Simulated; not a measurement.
Bh2+, configuration [Rn] 5f14 6d4 7s1. Calculated with a radial shooting solver on a logarithmic mesh with Libxc functionals: scalar-relativistic Kohn-Sham, LDA (Slater exchange, Perdew-Wang correlation), spin-unpolarised, spherical densities, finite nucleus; Fermi nuclear charge, rms radius 5.97 fm (estimated from 0.836 A^(1/3) + 0.57 fm).

Local quantities along the radius. ELF = 1/(1 + alpha^2) is the electron localisation function; alpha = (tau - tau_W)/tau_unif compares the Pauli kinetic energy density with that of the uniform gas. tau is taken from the large components.

```
   r/bohr * ELF (the largest magnitude, 0.999, reaches the edge; | marks zero)
 0.001279 |                                                      *
  0.00179 |                                                      *
 0.002504 |                                                      *
 0.003476 |                                                      *
 0.004865 |                                                     *
 0.006807 |                                                 *
  0.00945 |                                    *
  0.01322 |                   *
   0.0185 |                      *
  0.02589 |                                     *
  0.03594 |                                       *
   0.0503 |                       *
  0.07038 |                      *
  0.09771 |                                     *
   0.1367 |                        *
   0.1913 |                         *
   0.2677 |                                     *
   0.3717 |                *
   0.5201 |                               *
   0.7278 |                              *
     1.01 |                         *
    1.414 |                          *
    1.978 |                 *
    2.768 |            *
    3.843 |    *
    5.377 *
    7.525 *
```

On this mesh the ELF has minima near r = 0.016, 0.059, 0.16, 0.37 bohr, which separate the shells, and maxima near 0.030 (0.75), 0.098 (0.69), 0.27 (0.70), 0.62 (0.64), 1.2 (0.50).

Self-consistent cycle (total energy in hartree, residual of the potential): 1: -41438.44859, 3e+01; 2: -41459.36632, 1e+01; 3: -41460.41466, 2e+00; 4: -41459.16554, 5e-01; 5: -41459.21672, 7e-02; 6: -41459.20934, 2e-02; 7: -41459.21055, 8e-03; 8: -41459.21053, 3e-04; 9: -41459.21054, 7e-05; 10: -41459.21054, 1e-05; 11: -41459.21054, 4e-06; 12: -41459.21054, 3e-06; 13: -41459.21054, 2e-08; 14: -41459.21054, 7e-09.

Cost: the run behind this took 0.19 s (wall time) on one thread (processor not recorded).
